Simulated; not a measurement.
Spin states of [BO]+, started from a rough xTB geometry. Each multiplicity (1, 3) was relaxed separately, from its own PBE0/def2-TZVP geometry; that of the singlet:

```xyz
2

B      0.0247    -0.0333    -0.5911
O     -0.0247     0.0333     0.5911
```

Charge 1. Energies are electronic, without zero-point terms. Only these multiplicities were tried. The multiplicity alone is fixed; the spatial state is the one that the search reached.

Results with frozen-core CCSD(T)/def2-TZVP (unrestricted):

| state | ΔE (kcal/mol) | <S²> of the reference | point group | bonding | Hessian |
|---|---|---|---|---|---|
| broken-symmetry M_S = 0 state | 2.8 | 1.02 | C∞v | same bonds | minimum |
| triplet | 0.0 | 2.01 | C∞v | same bonds | minimum |

- broken-symmetry M_S = 0 state: Bonds (Å): B1–O2 1.314.
- triplet: Bond lengths (Å): B1–O2 1.314.

broken-symmetry M_S = 0 state: With <S²> = 1.02 for the reference, this M_S = 0 solution mixes singlet and triplet and is not a pure singlet.
